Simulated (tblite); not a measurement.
Species: C5H11GeNO2.
Numbering: `[CH3:1][CH2:2][O:3][GeH2:4]/[N:5]=[CH:6]\[C:7]([CH3:8])=[O:9]` (hydrogens: H10, H11, H12 on C1; H13, H14 on C2; H15, H16 on Ge4; H17 on C6; H18, H19, H20 on C8)

Computed with GFN2-xTB (tblite), gas phase: L-BFGS steps from a force-field or distance-geometry start until the largest atomic force falls under 0.01 eV/Å.

Geometry at step 30:
```
atom  x, y, z in Å
C1     -4.0794   -0.0243   -0.5296
C2     -2.5625   -0.1572   -0.5834
O3     -1.9771    0.4985    0.5275
Ge4    -0.2658    0.9124    0.5533
N5      0.4723   -0.7198    0.0332
C6      1.6981   -0.9305   -0.1027
C7      2.7259    0.1091    0.2040
C8      4.1257   -0.2636   -0.1491
O9      2.3691    1.1711    0.6618
H10    -4.3564    1.0084   -0.3207
H11    -4.4720   -0.6530    0.2663
H12    -4.5145   -0.3343   -1.4798
H13    -2.1753    0.2699   -1.5186
H14    -2.2785   -1.2169   -0.5671
H15    -0.1185    1.3891    1.9514
H16    -0.0050    1.9429   -0.5131
H17     2.0396   -1.8987   -0.4592
H18     4.1942   -0.2558   -1.2369
H19     4.8470    0.4420    0.2516
H20     4.3281   -1.2786    0.1885
```

Q: Give the atomic forces at this geometry.

A: 
| atom | Fx (eV/Å) | Fy (eV/Å) | Fz (eV/Å) |
| --- | --- | --- | --- |
| C1 | 0.040 | -0.014 | 0.036 |
| C2 | 0.030 | -0.012 | 0.022 |
| O3 | -0.008 | 0.040 | -0.037 |
| Ge4 | -0.147 | -0.083 | 0.002 |
| N5 | -0.048 | 0.043 | -0.045 |
| C6 | -0.127 | -0.065 | 0.045 |
| C7 | -0.001 | -0.002 | -0.005 |
| C8 | 0.027 | 0.019 | -0.050 |
| O9 | 0.026 | 0.065 | 0.029 |
| H10 | 0.042 | -0.075 | -0.068 |
| H11 | -0.034 | 0.061 | -0.011 |
| H12 | 0.028 | 0.027 | 0.105 |
| H13 | -0.074 | 0.039 | -0.014 |
| H14 | -0.016 | 0.032 | -0.020 |
| H15 | 0.009 | -0.029 | 0.061 |
| H16 | 0.027 | 0.006 | -0.060 |
| H17 | 0.064 | -0.077 | -0.036 |
| H18 | 0.058 | -0.027 | -0.035 |
| H19 | 0.008 | -0.019 | 0.056 |
| H20 | 0.098 | 0.072 | 0.026 |

The largest, 0.17 eV/Å, acts on Ge4; the rms over all components is 0.051 eV/Å. The forces sum to zero within rounding, as they must for an isolated molecule in no field.

Q: Give the force on Ge4 in Eh/bohr and in nN.

A: 0.169 eV/Å ÷ 51.422 = 0.00328 Eh/bohr, and 0.169 eV/Å × 1.602 = 0.27 nN.

Q: How far is this geometry from the end of the optimisation?

A: 0.064 eV above it, and 0.369 Å rms away after alignment. The bonds farthest from their final lengths, with half the difference of the two atoms' forces along the bond (positive lengthens):

| bond | now (Å) | final (Å) | force along bond (eV/Å) |
| --- | --- | --- | --- |
| O3–Ge4 | 1.761 | 1.746 | -0.08 |
| C2–O3 | 1.417 | 1.411 | -0.02 |
| C6–C7 | 1.494 | 1.498 | +0.06 |
| Ge4–N5 | 1.865 | 1.870 | -0.03 |
| C7–C8 | 1.491 | 1.495 | +0.02 |
| Ge4–H15 | 1.484 | 1.488 | +0.04 |

The angle farthest from its final value is C2–O3–Ge4, 121.5° against 128.9°.

What follows is the cost of the whole relaxation. Hardware: an Arm Neoverse N1 with one thread, no GPU (shared host). Cost: 1.7 s wall.
